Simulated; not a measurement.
The numbers below are computed, except where a source is named.
All-electron atom: neutral hydrogen in 2p1 (not the ground configuration). Level of theory: non-relativistic Kohn-Sham, LDA (Slater exchange, Perdew-Wang correlation), spin-polarised, spherical densities, point nucleus; open shells are filled with parallel spins first (a radial shooting solver on a logarithmic mesh with Libxc functionals).

Normalised radial functions P(r) = r R(r), r in bohr:

| r | 2p up |
|---|---|
| 0.1059 | 0.0020 |
| 0.1284 | 0.0029 |
| 0.1543 | 0.0041 |
| 0.1855 | 0.0059 |
| 0.2247 | 0.0085 |
| 0.2701 | 0.0120 |
| 0.3247 | 0.0169 |
| 0.3934 | 0.0240 |
| 0.4729 | 0.0333 |
| 0.5684 | 0.0460 |
| 0.6887 | 0.0638 |
| 0.8278 | 0.0862 |
| 0.995 | 0.1150 |
| 1.206 | 0.1527 |
| 1.449 | 0.1965 |
| 1.742 | 0.2469 |
| 2.111 | 0.3040 |
| 2.537 | 0.3580 |
| 3.05 | 0.4042 |
| 3.695 | 0.4342 |
| 4.442 | 0.4364 |
| 5.339 | 0.4066 |
| 6.469 | 0.3425 |
| 7.776 | 0.2596 |
| 9.347 | 0.1725 |
| 11.33 | 0.0956 |
| 13.61 | 0.0454 |
| 16.36 | 0.0177 |

2p up: eigenvalue -1.712 eV, 0 radial nodes, <r> = 5.11 bohr, 90 % of the charge inside 8.13 bohr.

Time and hardware: the run behind this took 0.04 s of wall time on one thread (processor not recorded).
